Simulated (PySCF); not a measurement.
Stepwise substitution at one centre (In OCH3-N(CH3)2). Isolated molecules, 0 K electronic values unless said otherwise. One relaxed conformer stands for each flexible species; it need not be the lowest. Strings in code marks are SMILES.

Level of theory: PySCF with PBE0-D4/def2-TZVP // PBE0-D4/def2-SVP. All candidates: neutral, multiplicity 1. Excitations are Tamm–Dancoff values on a coarser integration grid. The basis has no diffuse functions, so Rydberg states are missing or too high.

| Quantity | Value |
|---|---|
| HOMO–LUMO gap | 4.94 eV |
| T1 excitation (TDA) | 3.25 eV |
| S1 excitation (TDA) | 3.63 eV |

Q: Which member has these values?
A) `C[N](C)[In]([N](C)C)[N](C)C`
B) `C[O][In]([O]C)[O]C`
C) `C[O][In]([O]C)[N](C)C`
D) `C[O][In]([N](C)C)[N](C)C`

A: A, `C[N](C)[In]([N](C)C)[N](C)C`. The others give `C[O][In]([O]C)[O]C`: 5.65 eV, 3.80 eV, 4.13 eV; `C[O][In]([N](C)C)[N](C)C`: 4.74 eV, 3.01 eV, 3.41 eV; `C[O][In]([O]C)[N](C)C`: 4.73 eV, 2.98 eV, 3.38 eV
